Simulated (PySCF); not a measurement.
Isomers of C5H13O2P, one conformer each; single-point electronic energies without zero-point terms and without any empirical dispersion term.

Level: PBE0/pcSseg-1 in PySCF, non-relativistic, each on one gas-phase PBE0-D3(BJ)/def2-SVP geometry that isn't relaxed in the solvent. The solvent is an IEF-PCM continuum (cavity from Bondi-type radii × 1.2). Only the electrostatic response of the medium enters.

```
            isomer  relative energy, gas (kcal/mol)  dipole (D)
 `CC[P@H](=O)CCCO`                              0.0        5.21
`CC[P@](C)(=O)COC`                              5.3        4.11
```

Q: How do the relative energies look in chloroform (ε = 4.711)?

A: 
| isomer | relative energy, solvent (kcal/mol) | E(solvent) − E(gas) (kcal/mol) | dipole in solvent (D) |
| --- | --- | --- | --- |
| `CC[P@H](=O)CCCO` | 0.0 | -7.6 | 6.39 |
| `CC[P@](C)(=O)COC` | 5.5 | -7.5 | 4.90 |

The order is unchanged. Conformers: `[CH3:1][CH2:2][P@H:3](=[O:4])[CH2:5][CH2:6][CH2:7][OH:8]` with C1–C2–P3–O4 56°, C2–P3–C5–C6 -170°, P3–C5–C6–C7 -48°, C5–C6–C7–O8 -43°, C6–C7–O8–H 86°; `[CH3:1][CH2:2][P@:3]([CH3:4])(=[O:5])[CH2:6][O:7][CH3:8]` with C1–C2–P3–C4 175°, C2–P3–C6–O7 -54°, P3–C6–O7–C8 -179°. The gains span 0.1 kcal/mol, the gas-phase energies 5.3 kcal/mol.

Timing: 4 timed runs behind this (PBE0/pcSseg-1 NMR shielding; inputs of 21 atoms) needed 36 to 39 s of wall time each, on one thread of Arm Neoverse V1. The hosts were shared with other jobs.
